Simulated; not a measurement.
Pt(Cp)(Me)3 (C8H14Pt), SMILES [CH3][Pt+]([CH3])[CH3].c1cc[cH-]c1 (of its parts, which are bonded in the computed structure), neutral, multiplicity 1.

The structure is a stationary point at B3LYP-D3(BJ)/def2-SVP. A frequency run showed that this geometry is not a minimum. The spin state was assumed, not searched. The isomer is the one that the SMILES or the coordinates give; other isomers of the formula were not compared. The def2 effective core potentials stand for the cores of Pt; spin–orbit coupling is left out.

Two levels are set side by side: PBE/def2-SVPD and PBE0/def2-SVPD. Energy differences of separate SCF runs at the same geometry; the states with an electron removed or added have multiplicity 2 and 2. Differences are taken from unrounded values.

```tsv
quantity	PBE
vertical ionisation energy (eV)	7.71
vertical singlet–triplet gap (eV)	3.64
```

Task: These are the PBE values. What does PBE0 give? (The exact figures need the calculation; the answer reports its results.)

Result: 
| quantity | PBE0 | PBE minus PBE0 |
|---|---|---|
| vertical ionisation energy (eV) | 7.85 | -0.15 |
| vertical singlet–triplet gap (eV) | 3.78 | -0.14 |
